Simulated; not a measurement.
A geometry optimisation was started from the structure below. H8O3Si3 (intended: SMILES O[SiH2]O[SiH2]O[SiH3]), flat 2D drawing with 0.05 A of noise.

```xyz
14

O     -3.5188    -1.2197    -0.0025
Si    -2.3636     0.2012    -0.0377
O     -1.2940     1.5120    -0.0971
Si     0.3952     1.3060     0.0008
O      2.1199     0.9755     0.0259
Si     2.7737    -0.6266     0.1107
H     -3.1440    -2.0611     0.0420
H     -1.2829    -0.5982     0.0074
H     -3.4659     1.1168     0.0149
H      0.7137     2.7211    -0.0333
H      0.3055    -0.2134    -0.0001
H      4.1207     0.0269     0.0334
H      1.3703    -1.1370    -0.0203
H      3.2703    -2.0035    -0.0441
```
Charge 0, spin multiplicity 1.

Calculation: PBE0/def2-TZVP, restricted.

The run did not converge; its last values are not results. Cause: geometry relaxation did not converge after 150 steps: max|allowed force component| = 5.81e-2 eV/Å (threshold 4.0e-3). Raise `relax.max_steps` over both its present limit and 150, loosen `relax.f_tol`, or start from a geometry closer to equilibrium. Where ….

It made 150 energy evaluations.

Keys are those of the program.
